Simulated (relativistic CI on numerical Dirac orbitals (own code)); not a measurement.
Calculated levels, Sg XXXV

Method of calculation: Dirac-Coulomb-Breit CI, orbitals from a KLI potential per configuration, a model potential for QED, unscaled Slater integrals (own radial code, finite nucleus).

Configurations in the expansion (outside the closed core [Kr] 4d10 4f14): 5s2.5p6.5d4, 5s2.5p6.5d3.5f, 5s2.5p5.5d5, 5s2.5p6.5d3.5g, 5s2.5p6.5d3.6s, 5s2.5p5.5d4.5f, 5s.5p6.5d5, 5s2.5p6.5d2.5f.6s, 5s2.5p6.5d3.6p, 5s2.5p5.5d4.5g, 5s.5p6.5d4.5f, 5s2.5p6.5d2.6s.6p, 5s2.5p6.5d2.5f.5g, 5s2.5p6.5d3.6d, 5s2.5p6.5d3.7s, 5s2.5p6.5d2.6s2, 5s2.5p6.5d.5f.6s2, 5s2.5p6.5d.5g.6s2, 5s2.5p5.5d2.5f.6s2, 5p6.5d6, 5p5.5d7, 5p5.5d6.5f. Double excitations out of closed p, d and f shells are left out; levels of such configurations are missing from the list, as are those of other unlisted configurations, and high levels can miss mixing partners. These lack a partner that the ground configuration has and come out too high: 5s2.5p5.5d4.5g.

The lowest level is 5s2.5p6.5d4 3P_0, with 60 % of that term; Hund's rules for 5s2.5p6.5d4 give 5D with J = 0, of which the calculation keeps J, while another term leads.

| No. | Configuration | Term | J | E (cm⁻¹) | % | Lifetime (s) | jj configuration (%) |
| --- | --- | --- | --- | --- | --- | --- | --- |
| 1 | 5s2.5p6.5d4 | 3P | 0 | 0 | 60 |  | 5d3/2^4 (98) |
| 2 | 5s2.5p6.5d4 | 5D | 1 | 199973 | 56 | 5.20e-06 | 5d3/2^3 5d5/2 (99) |
| 3 | 5s2.5p6.5d4 | 3F | 4 | 231526 | 27 |  | 5d3/2^3 5d5/2 (98) |
| 4 | 5s2.5p6.5d4 | 5D | 2 | 239089 | 29 | 7.05e-04 | 5d3/2^3 5d5/2 (96) |
| 5 | 5s2.5p6.5d4 | 3F | 3 | 246194 | 30 | 3.70e-02 | 5d3/2^3 5d5/2 (97) |
| 6 | 5s2.5p6.5d4 | 5D | 2 | 423237 | 57 | 3.04e-06 | 5d3/2^2 5d5/2^2 (97) |
| 7 | 5s2.5p6.5d4 | 5D | 0 | 424259 | 66 | 2.21e-06 | 5d3/2^2 5d5/2^2 (98) |
| 8 | 5s2.5p6.5d4 | 3H | 4 | 431563 | 40 | 5.12e-06 | 5d3/2^2 5d5/2^2 (98) |
| 9 | 5s2.5p6.5d4 | 5D | 3 | 434723 | 48 | 5.16e-06 | 5d3/2^2 5d5/2^2 (96) |
| 10 | 5s2.5p6.5d4 | 3H | 5 | 445224 | 66 | 1.04e-05 | 5d3/2^2 5d5/2^2 (99) |
| 11 | 5s2.5p6.5d4 | 1I | 6 | 453883 | 55 | 7.54e-03 | 5d3/2^2 5d5/2^2 (99) |
| 12 | 5s2.5p6.5d4 | 3D | 1 | 458123 | 44 | 5.42e-06 | 5d3/2^2 5d5/2^2 (97) |
| 13 | 5s2.5p6.5d4 | 3F | 3 | 464964 | 45 | 7.88e-06 | 5d3/2^2 5d5/2^2 (98) |
| 14 | 5s2.5p6.5d4 | 3G | 4 | 468547 | 52 | 2.50e-05 | 5d3/2^2 5d5/2^2 (98) |
| 15 | 5s2.5p6.5d4 | 3F | 2 | 472423 | 34 | 1.66e-05 | 5d3/2^2 5d5/2^2 (98) |
| 16 | 5s2.5p6.5d4 | 3F | 2 | 507306 | 51 | 4.27e-06 | 5d3/2^2 5d5/2^2 (98) |
| 17 | 5s2.5p6.5d4 | 3F | 4 | 515841 | 64 | 1.56e-05 | 5d3/2^2 5d5/2^2 (98) |
| 18 | 5s2.5p6.5d4 | 1D | 2 | 549506 | 48 | 6.05e-05 | 5d3/2^2 5d5/2^2 (96) |
| 19 | 5s2.5p6.5d4 | 1S | 0 | 594478 | 50 | 1.24e-05 | 5d3/2^2 5d5/2^2 (92) |
| 20 | 5s2.5p6.5d4 | 5D | 4 | 656799 | 41 | 2.45e-06 | 5d3/2 5d5/2^3 (97) |
| 21 | 5s2.5p6.5d4 | 3F | 3 | 659828 | 40 | 2.20e-06 | 5d3/2 5d5/2^3 (98) |
| 22 | 5s2.5p6.5d4 | 3D | 1 | 673759 | 46 | 1.79e-06 | 5d3/2 5d5/2^3 (98) |
| 23 | 5s2.5p6.5d4 | 3G | 5 | 676166 | 66 | 4.40e-06 | 5d3/2 5d5/2^3 (99) |
| 24 | 5s2.5p6.5d4 | 3H | 6 | 678017 | 55 | 5.26e-06 | 5d3/2 5d5/2^3 (99) |
| 25 | 5s2.5p6.5d4 | 3F | 2 | 697724 | 45 | 2.79e-06 | 5d3/2 5d5/2^3 (97) |
| 26 | 5s2.5p6.5d4 | 3D | 3 | 702210 | 35 | 3.71e-06 | 5d3/2 5d5/2^3 (98) |
| 27 | 5s2.5p6.5d4 | 1S | 0 | 720098 | 69 | 4.72e-06 | 5d3/2 5d5/2^3 (91) |
| 28 | 5s2.5p6.5d4 | 3P | 1 | 738950 | 87 | 3.02e-06 | 5d3/2 5d5/2^3 (98) |
| 29 | 5s2.5p6.5d4 | 3F | 3 | 739601 | 64 | 4.23e-06 | 5d3/2 5d5/2^3 (99) |
| 30 | 5s2.5p6.5d4 | 1G | 4 | 742891 | 62 | 3.87e-06 | 5d3/2 5d5/2^3 (98) |

Energies count from the lowest computed level; lifetimes are radiative, by E1, M1, E2, M2, E3 decay to levels of this space only; some are left blank where a channel outside the calculation adds to the decay or the decay crosses a small, uncertain gap. Filled j subshells are mostly left out of the jj labels.

The mean weight of the leading LS term, summed over parents, in these 30 levels is 51 %, and that of the leading jj configuration (from the same eigenvectors) 98 %, so jj coupling describes them better and the LS labels are nominal.

At this charge energies of transitions that change n are usually good to better than 1 %, and those within a shell (Δn = 0) to a few per cent. Terms inside the open d or f shell come out 10 to 20 % too wide with unscaled integrals.

LS names give the leading component of a level, which can be under half, so a name can repeat, a term be missing and a line seem to break the LS rules.

The calculation behind this needed 12 s on one thread of Intel Xeon 6975P-C (Granite Rapids). The host was shared, so the time is rough.
